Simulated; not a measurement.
`N[Si]1(O)CO1` → C• + 5 H• + N• + 2 O• + Si•  (atomization)

Isolated molecules relaxed with PBE0-D4/def2-TZVP; ΔE leaves out vibrations. CCSD(T)/CBS adds triple-zeta CCSD(T) − MP2 to the extrapolated MP2 energy (def2 sets, frozen cores). This one scheme is used for every species, atoms too. For atomizations the MP2-based limit and the directly extrapolated one differ by several kJ/mol either way, and by 10 to 25 for some Ge, Se and Sn compounds, so smaller differences from it don't rank the levels. Functionals use def2-TZVPP. Open shells (•) are unrestricted, without spin–orbit coupling. Spin–orbit coupling would lower the free atoms: a little for C, O, Si. One conformer a species, not always the lowest.

`N[Si]1(O)CO1`:

Z-matrix (Å, degrees):
```
Si
O 1 1.629
C 1 1.797 2 123.3
N 1 1.678 2 104.8 3 -158.5
O 1 1.635 2 122.1 3 63.1
H 2 0.958 1 117.0 3 -14.2
H 3 1.089 1 123.3 2 -156.5
H 3 1.089 1 123.8 2 11.0
H 4 1.004 1 122.5 2 13.1
H 4 1.004 1 123.3 2 -166.5
```

| level | ΔE (kcal/mol) | difference from CCSD(T)/CBS |
| --- | --- | --- |
| PBE0-D4 | 926.8 | -7.4 |
| BHLYP-D4 | 892.0 | -42.2 |
| ωB97M-V | 936.0 | 1.8 |
| r2SCAN | 930.9 | -3.3 |
| BHLYP | 886.4 | -47.8 |
| CAM-B3LYP | 932.0 | -2.2 |
| CCSD/def2-SVP | 839.5 | -94.7 |
| CCSD(T)/def2-TZVPP | 902.6 | -31.6 |
| SCS-MP2/def2-QZVPP | 942.5 | 8.3 |
| CCSD/CBS(def2) | 917.6 | -16.6 |
| CCSD(T)/CBS | 934.2 | 0 |

Largest T1 diagnostic among the species: 0.012.

The D4 term adds +7.5 kcal/mol with B3LYP and +3.9 kcal/mol with PBE0; it sums over pairs of atoms, weighted by their polarisabilities, and B3LYP, whose exchange is more repulsive, gets the larger term. From r2SCAN to r2SCAN0 (25 % exact exchange), in def2-TZVPP and without D4, ΔE moves by −21.8 kcal/mol: exact exchange takes away binding that semilocal exchange gives to molecules. At CCSD(T), def2-SVP lies −84.3 kcal/mol from the extrapolated value and def2-TZVPP −31.6 kcal/mol: correlation converges slowly with the basis, and small sets miss more of it in the bonded molecule than in its fragments.

B3LYP here is the variant with VWN-RPA as its local correlation; programs differ in this.

Wall times of runs on species here (10 atoms): BHLYP-D4/def2-TZVPP single point, 2 s; CCSD(T)/def2-SVP single point, 4.3 s; B97M-V/def2-TZVPP single point, 5 s; MP2/def2-QZVPP single point, 17 s; PBE0-D4/def2-TZVP relaxation, 56 s; PBE0-D4/def2-TZVP vibrational analysis, 1.9 min. They ran on 4 threads of Intel Xeon Platinum 8375C. The hosts were shared, and the program was a development build.
